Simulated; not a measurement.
A set of 12 reactions (hydrogenolysis), with CCSD(T)/CBS values in kJ/mol:

| reaction | ΔE |
| --- | --- |
| `[Cl][GeH2][Cl]` + H₂ → `[Cl][GeH3]` + HCl | 52.3 |
| `[NH2][Ge][F]` + H₂ → `[F][GeH]` + NH₃ | 84.2 |
| `O[SiH2][SiH](F)S` + H₂ → `O[SiH2][SiH2]F` + H₂S | 50.9 |
| `BB[SiH2]F` + H₂ → `BB` + `F[SiH3]` | -23.0 |
| `OCCC[SiH3]` + H₂ → `C[SiH3]` + `CCO` | -69.4 |
| `[F][GeH2]/[N]=C/[SiH3]` + H₂ → `[F][GeH3]` + `N=C[SiH3]` | -0.9 |
| `C#C[SiH2]S` + H₂ → `C#C[SiH3]` + H₂S | 36.1 |
| `C[O][SnH2][NH2]` + H₂ → `C[O][SnH3]` + NH₃ | -12.6 |
| `N[SiH2]O[SiH2][SiH3]` + H₂ → `N[SiH3]` + `O[SiH2][SiH3]` | 115.9 |
| `Cl[SiH2][GeH3]` + H₂ → `[SiH3][GeH3]` + HCl | 70.5 |
| `OCS[SiH3]` + H₂ → `CS[SiH3]` + H₂O | -107.5 |
| `CCC(O)S` + H₂ → `CCCO` + H₂S | -54.0 |

Gas-phase electronic energies from the program, PBE0-D4/def2-TZVP geometries. CCSD(T)/CBS is the MP2 limit (def2-TZVPP, def2-QZVPP) plus CCSD(T) − MP2 in def2-TZVPP, frozen cores. This one scheme is used for every species. Functionals use def2-TZVPP. B3LYP here is the variant with VWN-RPA as its local correlation; programs differ in this. Elements past krypton have def2 core potentials. For Ge, Sn outer-core shells are correlated without core-valence functions, which leaves a few kJ/mol of doubt a bond. Scalar relativity is left out up to krypton. One conformer a species, not always the lowest.

Problem. Give the mean, mean absolute and largest difference (level minus CCSD(T)/CBS, kJ/mol) for: PBE-D4, r2SCAN-D4, PBE0-D4, B3LYP-D4, ωB97M-V, PBE, r2SCAN, PBE0, MP2/def2-TZVPP, SCS-MP2/def2-TZVPP, CCSD/def2-TZVPP, CCSD(T)/def2-TZVPP, SCS-MP2/def2-QZVPP, CCSD/CBS(def2). (Best estimate.)

Solution. Computed: 
```
             level  mean  mean absolute  largest
            PBE-D4   3.4            6.0     18.5
         r2SCAN-D4   4.0            5.3     11.5
           PBE0-D4  -1.0            4.5    -10.6
          B3LYP-D4  -0.2            2.9      8.5
           ωB97M-V  -1.2            2.4     -7.2
               PBE  -2.7            7.2    -20.8
            r2SCAN   2.4            4.8     10.6
              PBE0  -6.4            7.8    -17.7
    MP2/def2-TZVPP   3.6            4.2      7.9
SCS-MP2/def2-TZVPP  -2.1            2.7    -10.8
   CCSD/def2-TZVPP  -8.2            8.2    -12.2
CCSD(T)/def2-TZVPP  -3.2            3.6     -6.9
SCS-MP2/def2-QZVPP  -0.5            2.2     -9.6
    CCSD/CBS(def2)  -5.0            5.0     -7.4
```

The largest T1 diagnostic in the set is 0.014, for `[F][GeH]` (customary mark 0.02).

CCSD(T)/CBS is a level of theory with its own doubt, and the functionals carry their triple-zeta basis error, so these figures describe this set and don't rank the functionals.

Wall times of runs on species here (2 to 15 atoms): PBE-D4/def2-TZVPP single point (33 runs), 0.1 to 3.7 s each on 2 to 4 threads, plus one NVIDIA H100 GPU for one of the runs; B3LYP-D4/def2-TZVPP single point (33 runs), 0.1 to 7.5 s each on 2 to 4 threads, plus one NVIDIA H100 GPU for one of the runs; B97M-V/def2-TZVPP single point (27 runs), 0.15 to 14 s each on 2 to 4 threads; CCSD(T)/def2-QZVPP single point (9 runs), 0.15 to 49 s each on 2 to 4 threads, plus one NVIDIA H100 GPU for one of the runs; PBE0-D4/def2-TZVP relaxation (33 runs), 0.15 to 77 s each on 2 to 4 threads, plus one NVIDIA H100 GPU for one of the runs; PBE0-D4/def2-TZVP vibrational analysis (27 runs), 0.15 s to 3 min each on 2 to 4 threads. They ran on various AMD EPYC and Arm Neoverse processors (where recorded). Some hosts and some GPUs were shared with other jobs. The program was a development build.
